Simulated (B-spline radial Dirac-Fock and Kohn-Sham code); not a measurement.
Diagram lines of Ra⁴³⁺

System: Ra⁴³⁺, [Kr] 4d9.

Calculated with a radial finite-basis atomic code, using ΔSCF Dirac-Fock with Breit, self-energy and vacuum polarisation, finite nucleus, configuration average. A line energy is the difference of two single-hole energies; the list is a selection of electric-dipole transitions between resolved j subshells. Electron correlation is not included.

```csv
line,energy (eV),wavelength (Å)
Kβ2',103307.2,0.12002
Kβ2'',103089.1,0.12027
Kβ1,100158.1,0.12379
Kβ3,99446.7,0.12467
Kα1,88461.4,0.14016
Kα2,85422.8,0.14514
Lγ3,18639.9,0.66515
Lγ2,18421.8,0.67303
Lγ5,17513.9,0.70792
Lβ3,15490.8,0.80037
Lβ1,15264.4,0.81224
Lβ4,14779.4,0.83890
Lβ6,14475.4,0.85652
Lη,13688.1,0.90578
Lα2,12225.9,1.0141
Lℓ,10649.5,1.1642
M1-N3,4196.4,2.9546
M1-N2,3978.2,3.1166
M2-N1,3490.0,3.5525
M3-N1,2778.6,4.4621
```
